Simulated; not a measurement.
Kinetic energies: the exact non-interacting value of the Kohn-Sham orbitals and orbital-free approximations, in hartree. Species: Be2+ [He]; Rg [Rn] 5f14 6d10 7s1; Hg [Hg]; Te34+ [Ar]; Zn+ [Ar] 3d10 4s1. All-electron calculation, non-relativistic Kohn-Sham, LDA (Slater exchange, Perdew-Wang correlation), spin-polarised, spherical densities, point nucleus. Program: a radial shooting solver on a logarithmic mesh with Libxc functionals. Every spin shell is full or empty, so the densities are truly spherical. Functionals are evaluated on that one density, not self-consistently.

exact: Be2+ 13.3442; Rg 40060.0; Hg 18398.1; Te34+ 5724.40; Zn+ 1774.36
Thomas-Fermi: Be2+ 12.086; Rg 38400; Hg 17548; Te34+ 5339.7; Zn+ 1661.5
TF + vW: Be2+ 25.430; Rg 51089; Hg 24057; Te34+ 8110.4; Zn+ 2536.0
LC94: Be2+ 13.512; Rg 40076; Hg 18400; Te34+ 5689.8; Zn+ 1772.2
APBEK: Be2+ 13.497; Rg 40080; Hg 18405; Te34+ 5694.0; Zn+ 1773.8
Thakkar: Be2+ 13.545; Rg 39715; Hg 18253; Te34+ 5663.0; Zn+ 1764.3
Pearson: Be2+ 12.910; Rg 39762; Hg 18243; Te34+ 5621.5; Zn+ 1751.2
LKT: Be2+ 21.502; Rg 45695; Hg 21321; Te34+ 7008.9; Zn+ 2187.5
PG1: Be2+ 20.504; Rg 44438; Hg 20676; Te34+ 6739.0; Zn+ 2101.5
Ernzerhof: Be2+ 14.054; Rg 39880; Hg 18309; Te34+ 5673.3; Zn+ 1765.5

Timing: 5 timed runs behind this needed 0.1 to 0.51 s of wall time each (median 0.26 s), on one thread (processor not recorded).
